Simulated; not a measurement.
Program: an electronic-structure code. Geometries: PBE0-D4/def2-TZVP. ΔE: electronic, gas phase. CBS: MP2 limit from def2 TZ/QZ plus the TZ coupled-cluster correction, frozen cores. This one scheme is used for every species. Functionals use def2-TZVPP. B3LYP here is the variant with VWN-RPA as its local correlation; programs differ in this. For As outer-core shells are correlated without core-valence functions, which leaves a few kJ/mol of doubt a bond. Scalar relativity is left out up to krypton. One conformer a species, not always the lowest.

Reaction (ligand exchange at the As–C bond): `[SiH3]C[AsH][SiH3]` + NH₃ → `N[AsH][SiH3]` + `C[SiH3]`

```json
{"level": "PBE", "ΔE (kcal/mol)": "2.0"}
{"level": "PBE0", "ΔE (kcal/mol)": "2.5"}
{"level": "B3LYP", "ΔE (kcal/mol)": "0.5"}
{"level": "MP2/def2-QZVPP", "ΔE (kcal/mol)": "5.4"}
```

Problem. What does CCSD(T)/CBS give? (An estimate is asked.)

Solution. The calculation gave: +4.5 kcal/mol. The listed levels differ from it by -2.5, -2.0, -4.0, 0.9 kcal/mol.

Largest T1 diagnostic among the species: 0.011.

In def2-TZVPP, CCSD(T) changes the Hartree–Fock value by +4.2 kcal/mol (the triples alone add +0.6 kcal/mol) and MP2 changes it by +5.2 kcal/mol. The D4 term adds +2.0 kcal/mol with B3LYP and +1.2 kcal/mol with PBE0; it sums over pairs of atoms, weighted by their polarisabilities, and B3LYP, whose exchange is more repulsive, gets the larger term.

CCSD(T)/CBS has its own doubt, a few kJ/mol and more with outer-core shells, so smaller differences from it don't rank the levels.

Wall-clock times of runs on species here (4 to 13 atoms): PBE0-D4/def2-TZVPP single point (4 runs), 0.46 to 6 s each; PBE0-D4/def2-TZVP vibrational analysis (3 runs), 7.5 s to 2.5 min each; PBE0-D4/def2-TZVP relaxation (4 runs), 2.4 to 89 s each; CCSD(T)/def2-TZVPP single point (4 runs), 1.6 s to 6.6 min each. They ran on 2 to 4 threads of various AMD EPYC and Arm Neoverse processors. The hosts were shared, so the times are rough. The program was a development build.
